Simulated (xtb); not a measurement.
xtb input (GFN2-xTB):

```bash
xtb mol.xyz --gfn 2 --sp --chrg 0 --uhf 1
```
mol.xyz:
```
3

O     -0.05243509     0.00677906    -1.03625493
S     -0.02593212    -0.01703994     0.60328941
H      0.83439461     0.21840646    -1.36259117
```

Output:

```
           -------------------------------------------------
          |                Calculation Setup                |
           -------------------------------------------------

           -------------------------------------------------
          |                 G F N 2 - x T B                 |
           -------------------------------------------------

        Reference                      10.1021/acs.jctc.8b01176
      * Hamiltonian:
        H0-scaling (s, p, d)           1.850000    2.230000    2.230000
        zeta-weighting                 0.500000
      * Dispersion:
        s8                             2.700000
        a1                             0.520000
        a2                             5.000000
        s9                             5.000000
      * Repulsion:
        kExp                           1.500000    1.000000
        rExp                           1.000000
      * Coulomb:
        alpha                          2.000000
        third order                    shell-resolved
        anisotropic                    true
        a3                             3.000000
        a5                             4.000000
        cn-shift                       1.200000
        cn-exp                         4.000000
        max-rad                        5.000000

          ...................................................
          :                      SETUP                      :
          :.................................................:
          :  # basis functions                  15          :
          :  # atomic orbitals                  14          :
          :  # shells                            6          :
          :  # electrons                        13          :
          :  max. iterations                   250          :
          :  Hamiltonian                  GFN2-xTB          :
          :  restarted?                      false          :
          :  GBSA solvation                  false          :
          :  PC potential                    false          :
          :  electronic temp.          300.0000000     K    :
          :  accuracy                    1.0000000          :
          :  -> integral cutoff          0.2500000E+02      :
          :  -> integral neglect         0.1000000E-07      :
          :  -> SCF convergence          0.1000000E-05 Eh   :
          :  -> wf. convergence          0.1000000E-03 e    :
          :  Broyden damping             0.4000000          :
          :  net charge                          0          :
          :  unpaired electrons                  1          :
          ...................................................

 iter      E             dE          RMSdq      gap      omega  full diag
   1     -7.7738655 -0.777387E+01  0.975E+00    4.14       0.0  T
   2     -7.7789014 -0.503590E-02  0.364E+00    4.13       1.0  T
   3     -7.7788199  0.814633E-04  0.268E+00    4.04       1.0  T
   4     -7.7774913  0.132863E-02  0.393E+00    4.03       1.0  T
   5     -7.7780974 -0.606141E-03  0.348E+00    3.97       1.0  T
   6     -7.7795323 -0.143482E-02  0.260E-01    4.01       1.0  T
   7     -7.7795410 -0.873032E-05  0.627E-02    4.01       1.0  T
   8     -7.7795415 -0.503854E-06  0.426E-03    4.01      13.6  T
   9     -7.7795415 -0.162605E-08  0.188E-03    4.01      30.7  T
  10     -7.7795415  0.132379E-08  0.375E-03    4.01      15.4  T
  11     -7.7795415  0.216355E-08  0.552E-03    4.01      10.5  T
  12     -7.7795415 -0.390244E-08  0.112E-03    4.01      51.5  T
  13     -7.7795415 -0.166010E-09  0.137E-05    4.01    4222.8  T
  14     -7.7795415  0.156319E-11  0.111E-04    4.01     521.5  T

   *** convergence criteria satisfied after 14 iterations ***

         #    Occupation            Energy/Eh            Energy/eV
      -------------------------------------------------------------
         1        2.0000           -0.7460621             -20.3014
         2        2.0000           -0.7047591             -19.1775
         3        2.0000           -0.6009243             -16.3520
         4        2.0000           -0.5442886             -14.8108
         5        2.0000           -0.5268934             -14.3375
         6        1.7554           -0.3808299             -10.3629
         7        1.2446           -0.3786872             -10.3046 (HOMO)
         8                         -0.2313227              -6.2946 (LUMO)
         9                         -0.0086265              -0.2347
        10                         -0.0046177              -0.1257
        11                          0.0230248               0.6265
        12                          0.0357419               0.9726
       ...                                ...                  ...
        14                          0.3914659              10.6523
      -------------------------------------------------------------
                  HL-Gap            0.1473646 Eh            4.0100 eV
             Fermi-level           -0.3423818 Eh           -9.3167 eV

 SCC (total)                   0 d,  0 h,  0 min,  0.003 sec
 SCC setup                      ...        0 min,  0.000 sec (  3.758%)
 Dispersion                     ...        0 min,  0.000 sec (  1.321%)
 classical contributions        ...        0 min,  0.000 sec (  0.697%)
 integral evaluation            ...        0 min,  0.000 sec ( 12.895%)
 iterations                     ...        0 min,  0.002 sec ( 63.555%)
 molecular gradient             ...        0 min,  0.000 sec ( 13.132%)
 printout                       ...        0 min,  0.000 sec (  4.156%)

         :::::::::::::::::::::::::::::::::::::::::::::::::::::
         ::                     SUMMARY                     ::
         :::::::::::::::::::::::::::::::::::::::::::::::::::::
         :: total energy              -7.760050983597 Eh    ::
         :: gradient norm              0.007126590268 Eh/a0 ::
         :: HOMO-LUMO gap              4.009993968909 eV    ::
         ::.................................................::
         :: SCC energy                -7.779541502015 Eh    ::
         :: -> isotropic ES            0.016238861756 Eh    ::
         :: -> anisotropic ES         -0.000617217201 Eh    ::
         :: -> anisotropic XC          0.001892505032 Eh    ::
         :: -> dispersion             -0.000644622224 Eh    ::
         :: repulsion energy           0.019490518418 Eh    ::
         :: add. restraining           0.000000000000 Eh    ::
         :: total charge              -0.000000000000 e     ::
         :::::::::::::::::::::::::::::::::::::::::::::::::::::

           -------------------------------------------------
          |                Property Printout                |
           -------------------------------------------------

    * Orbital Energies and Occupations

         #    Occupation            Energy/Eh            Energy/eV
      -------------------------------------------------------------
         1        2.0000           -0.7460621             -20.3014
         2        2.0000           -0.7047591             -19.1775
         3        2.0000           -0.6009243             -16.3520
         4        2.0000           -0.5442886             -14.8108
         5        2.0000           -0.5268934             -14.3375
         6        1.7554           -0.3808299             -10.3629
         7        1.2446           -0.3786872             -10.3046 (HOMO)
         8                         -0.2313227              -6.2946 (LUMO)
         9                         -0.0086265              -0.2347
        10                         -0.0046177              -0.1257
        11                          0.0230248               0.6265
        12                          0.0357419               0.9726
Note: The following floating-point exceptions are signalling: IEEE_DENORMAL
normal termination of xtb
        13                          0.1444103               3.9296
        14                          0.3914659              10.6523
      -------------------------------------------------------------
                  HL-Gap            0.1473646 Eh            4.0100 eV
             Fermi-level           -0.3423818 Eh           -9.3167 eV

     #   Z          covCN         q      C6AA      α(0)
     1   8 O        1.661    -0.339    19.696     5.991
     2  16 S        0.869     0.015   138.501    19.906
     3   1 H        0.817     0.323     0.653     1.268

 Mol. C6AA /au·bohr⁶  :        286.354678
 Mol. C8AA /au·bohr⁸  :      10953.506499
 Mol. α(0) /au        :         27.165200

Wiberg/Mayer (AO) data.
largest (>0.10) Wiberg bond orders for each atom

 ---------------------------------------------------------------------------
     #   Z sym  total        # sym  WBO       # sym  WBO       # sym  WBO
 ---------------------------------------------------------------------------
     1   8 O    2.163 --     2 S    1.282     3 H    0.880
     2  16 S    1.291 --     1 O    1.282
     3   1 H    0.889 --     1 O    0.880
 ---------------------------------------------------------------------------

Topologies differ in total number of bonds
Writing topology from bond orders to xtbtopo.mol

molecular dipole:
                 x           y           z       tot (Debye)
 q only:        0.543       0.129      -0.152
   full:        0.651       0.158      -0.372       1.948
molecular quadrupole (traceless):
                xx          xy          yy          xz          yz          zz
 q only:        0.341       0.316      -0.778      -2.069      -0.503       0.437
  q+dip:        1.134       0.410      -0.305      -2.792      -0.640      -0.829
   full:        0.571       0.314      -0.469      -2.881      -0.676      -0.101

           -------------------------------------------------
          | TOTAL ENERGY               -7.760050983597 Eh   |
          | GRADIENT NORM               0.007126590268 Eh/α |
          | HOMO-LUMO GAP               4.009993968909 eV   |
           -------------------------------------------------

------------------------------------------------------------------------
------------------------------------------------------------------------
 total:
 SCF:
```
